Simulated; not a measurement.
Reaction (redistribution): `[CH3][W](=[O])(=[O])[F]` + `N=C(Cl)[SeH]` → `[O]=[W](=[O])([F])[Cl]` + `CC(=N)[SeH]`

Computed with an electronic-structure code on PBE0-D4/def2-TZVP structures; ΔE is electronic, products minus reactants. CCSD(T)/CBS adds triple-zeta CCSD(T) − MP2 to the extrapolated MP2 energy (def2 sets, frozen cores). DFT in def2-TZVPP. HSE06 is defined as in plane-wave codes. def2 core potentials past Kr. For Se, W outer-core shells are correlated without core-valence functions, which leaves a few kJ/mol of doubt a bond. Scalar relativity is left out up to krypton. One conformer a species, not always the lowest.

(1) Is it downhill or uphill in electronic energy at CCSD(T)/CBS, and by how much? (Best estimate.)

(2) What do these levels give: revPBE-D4, BLYP-D4, HSE06, MP2/def2-QZVPP, SCS-MP2/def2-QZVPP, HF/CBS(def2)? (Best estimate.)

Largest T1 diagnostic among the species: 0.023, so the coupled-cluster value is less sure than usual.

## Answers

(1) Computed: Downhill: ΔE = -156.5 kJ/mol.

(2) Computed: revPBE-D4 -150.8, BLYP-D4 -151.3, HSE06 -154.6, MP2/def2-QZVPP -168.5, SCS-MP2/def2-QZVPP -166.0, HF/CBS(def2) -167.6 kJ/mol.

From PBE to PBE0 (25 % exact exchange), in def2-TZVPP and without D4, ΔE moves by −4.9 kJ/mol. At CCSD(T), def2-SVP lies −5.3 kJ/mol from the extrapolated value and def2-TZVPP −0.4 kJ/mol.

Wall-clock times of runs on species here (5 to 9 atoms): revPBE-D4/def2-TZVPP single point (4 runs), 1.2 to 2.5 s each; PBE0-D4/def2-TZVPP single point (4 runs), 1.7 to 4 s each; MP2/def2-QZVPP single point (4 runs), 8.5 to 23 s each; CCSD(T)/def2-TZVPP single point (4 runs), 34 s to 1.7 min each. They ran on 2 to 4 threads of various Arm Neoverse and Intel Xeon processors. The hosts were shared, and the program was a development build.
